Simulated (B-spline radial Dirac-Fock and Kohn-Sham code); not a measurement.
Method: Dirac-Fock energy differences between relaxed states, corrected for Breit and QED terms. Computed with a radial atomic solver. No correlation.

**Question.** An atom or ion in its tabulated ground configuration has these computed binding energies (the last is its least bound level). Which is it?

```csv
level,binding energy (eV)
K,134323.4
L1,30438.9
L2,29609.5
M1,11632.2
M2,11284.3
M3,10057.3
"M4,5",9480.4
```

**Answer.** Cm⁷⁴⁺: Z = 96 with 22 electrons, [Ar] 3d4. The hydrogen-like estimate √(E/Ry) = 99.4 for the K level lies 3.4 above Z (screening lowers it, relativity raises it); the outermost level, at 9480.4 eV, points to the charge.

**Question.** An atom or ion in its tabulated ground configuration has these computed binding energies (the last is its least bound level). Which is it?

```
level  binding energy (eV)
   L1              23568.9
   L2              22722.5
   M4               4425.4
   N5               1243.8
   O2                695.8
   O3                625.6
 O4,5                507.8
```

**Answer.** Pu²⁰⁺: Z = 94 with 74 electrons, [Xe] 4f14 5d6.
